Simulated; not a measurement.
Spin states of [MgCl]+ ([Mg+][Cl]). Each multiplicity (1, 3) was relaxed separately, from its own PBE0/def2-TZVP geometry; that of the singlet:

```xyz
2

Mg    -0.6176    -0.6070    -0.6013
Cl     0.6176     0.6070     0.6013
```

Charge 1. Energies are electronic, without zero-point terms. Only these multiplicities were tried. The multiplicity alone is fixed; the spatial state is the one that the search reached.

Task: What spin state does frozen-core CCSD(T)/def2-TZVP (unrestricted) prefer here?

Result: Singlet < triplet. The singlet lies lowest; the triplet follows 60.6 kcal/mol above it.

```tsv
state	ΔE (kcal/mol)	<S²> of the reference	point group	bonding	Hessian
singlet	0.0	0.00	C∞v	same bonds	minimum
triplet	60.6	2.01	C∞v	same bonds	minimum
```

- singlet: Bonds (Å): Mg1–Cl2 2.118.
- triplet: Bonds (Å): Mg1–Cl2 2.723.

Frozen core orbitals: 6, fewer than the noble-gas cores hold.
